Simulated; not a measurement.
[Cr(C6H5Me)2]+ (C₁₄H₁₆Cr⁺) was relaxed with PBE-D4 (def2-SVP) in these states: charge +1 doublet, charge +1 quartet. The geometries follow in no particular order.

A:

Cartesian coordinates in Å:
```
Cr 0.1566 -0.0600 0.0976
C -0.1290 -1.7092 -1.2807
C -1.0924 -2.8615 -1.2885
C -0.4605 -0.4638 -1.9094
C 0.4540 0.6339 -1.9042
C 1.7182 0.5079 -1.2573
C 2.0610 -0.7208 -0.6168
C 1.1437 -1.8150 -0.6295
H -0.9014 -3.4952 -2.1810
H -0.9729 -3.5055 -0.3963
H -2.1438 -2.5205 -1.3459
H -1.4595 -0.3336 -2.3501
H 0.1536 1.5969 -2.3408
H 2.3954 1.3711 -1.1951
H 3.0029 -0.8044 -0.0567
H 1.3902 -2.7341 -0.0783
C -0.2254 1.8452 1.0598
C 0.0520 3.2604 0.6401
C -1.4579 1.1993 0.7132
C -1.7254 -0.1464 1.1114
C -0.7550 -0.8772 1.8576
C 0.4823 -0.2543 2.2023
C 0.7409 1.0924 1.8046
H -0.3075 3.9556 1.4289
H 1.1348 3.4465 0.5060
H -0.4755 3.5245 -0.2964
H -2.1827 1.7302 0.0792
H -2.6515 -0.6391 0.7832
H -0.9307 -1.9327 2.1080
H 1.2636 -0.8314 2.7164
H 1.7219 1.5409 2.0188
```

B:

```xyz
31

Cr    0.0002   -0.0011    0.0010
C     0.9601    1.8425    1.1435
C     2.3680    2.2799    1.4159
C     0.2730    2.2162   -0.0439
C    -1.1307    1.9224   -0.2245
C    -1.8628    1.2615    0.7915
C    -1.1309    0.6582    1.8386
C     0.2784    0.9337    2.0033
H     2.3588    3.1907    2.0522
H     2.9405    1.5068    1.9641
H     2.9079    2.5362    0.4845
H     0.7942    2.8072   -0.8115
H    -1.6408    2.2975   -1.1234
H    -2.9470    1.1065    0.6970
H    -1.6384    0.0218    2.5781
H     0.8056    0.5028    2.8673
C    -0.9608   -1.8395   -1.1467
C    -2.3677   -2.2764   -1.4247
C    -0.2746   -0.9297   -2.0017
C     1.1351   -0.6561   -1.8312
C     1.8629   -1.2647   -0.7842
C     1.1260   -1.9262    0.2278
C    -0.2783   -2.2163    0.0426
H    -2.3556   -3.2287   -1.9971
H    -2.9331   -2.4641   -0.4917
H    -2.9161   -1.5346   -2.0365
H    -0.7965   -0.4989   -2.8688
H     1.6460   -0.0223   -2.5705
H     2.9477   -1.1148   -0.6871
H     1.6318   -2.3033    1.1282
H    -0.8028   -2.8072    0.8082
```

Question: Judge from the bond lengths which geometry belongs to which state (an estimate).

Answer: A is the charge +1 doublet (Cr1–C6 2.144 Å, Cr1–C21 2.144 Å, Cr1–C2 2.168 Å); B is the charge +1 quartet (Cr1–C6 2.385 Å, Cr1–C21 2.384 Å, Cr1–C2 2.372 Å).

Timing: of two timed runs behind this (PBE-D4/def2-SVP relaxation; inputs of 31 atoms), the shorter took 14 s of wall time and the longer 29 s, on one NVIDIA H100 GPU, with 2 threads of AMD EPYC 7R13. Launch command: `dft run in.yaml --threads 2 --pin off --events-out ev --progress --plain --max-ram 22528MiB --backend cuda --devices 0, --max-vram 18GiB`. The hosts and some GPUs were shared, so the times are rough. The program was a development build.
